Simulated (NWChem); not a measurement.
```json
[
 {"": "A", "SMILES": "CC(C)O[Si](O)(O)O", "formula": "C3H10O4Si", "geometry optimised at": "B3LYP/6-31G* (spherical d)"},
 {"": "B", "SMILES": "C[Si](C)(C)N[SiH2]Cl", "formula": "C3H12ClNSi2", "geometry optimised at": "B3LYP/6-31G* (spherical d)"},
 {"": "C", "SMILES": "CNB(F)F", "formula": "CH4BF2N", "geometry optimised at": "B3LYP/6-31G* (spherical d)"},
 {"": "D", "SMILES": "FC1CCC1", "formula": "C4H7F", "geometry optimised at": "PBE-D3(BJ)/def2-SVP"}
]
```

Q: Rank by static isotropic polarisability, lowest first, as NWChem gives it at PBE/6-31+G*. Flexible species stand in one conformer each, which need not be the lowest.

A: C (34.5 bohr³), D (47.7 bohr³), A (75.7 bohr³), B (106.8 bohr³)
